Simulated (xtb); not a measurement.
HP₂ (SMILES P#[PH+]), charge +1, singlet, from a rough, nearly linear P–P–H starting geometry. The optimisation stays with this end-on isomer and ends linear; the hydrogen-bridged ring, a competing isomer, wasn't tried.

Input for xtb:
```
$ xtb mol.xyz --gfn 2 --chrg 1 --opt vtight --json

# file mol.xyz
3

P      1.69765383     0.19368041     0.06674569
P     -0.14289125    -0.02351624     0.03715560
H     -1.59209859    -0.14938741    -0.00190020
```

Q: What does this run give for the HOMO-LUMO gap, total energy at the end of the optimisation?

A: 
| Item | Result |
|---|---|
| HOMO-LUMO gap | 2.59 eV |
| total energy at the end of the optimisation | -5.042634 Ha |
